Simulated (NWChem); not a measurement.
CH7BO; SMILES of its parts B.OC

```xyz
10

B     -0.2553     1.4124     0.0115
H     -0.9113     1.3710    -1.0232
H     -0.9208     1.4135     1.0324
H      0.6689     2.2081    -0.0051
C     -0.2941    -1.1946    -0.0211
O      0.5251    -0.0322     0.0612
H     -0.8831    -1.1916    -0.9506
H     -0.9750    -1.1529     0.8367
H      0.3366    -2.0920     0.0453
H      1.1877    -0.0286    -0.6412
```
Atoms are numbered in this order, from 1.

Computed with NWChem. Structure relaxed at the PBE0/def2-SVP level. Atomic charges in e: unrestrained fits to the electrostatic potential beside Mulliken populations; buried atoms are poorly determined by the fit.

Problem. What does the run give for B3LYP/def2-SVP? Quantities: ESP B1; Mulliken B1; ESP C5; Mulliken C5; ESP O6; Mulliken O6; relative RMS misfit of the potential (%).

Solution. 
```
Property                                  Value
----------------------------------------  -----
ESP B1                                     0.13
Mulliken B1                               -0.07
ESP C5                                     0.19
Mulliken C5                                0.17
ESP O6                                    -0.31
Mulliken O6                               -0.18
relative RMS misfit of the potential (%)     18
```
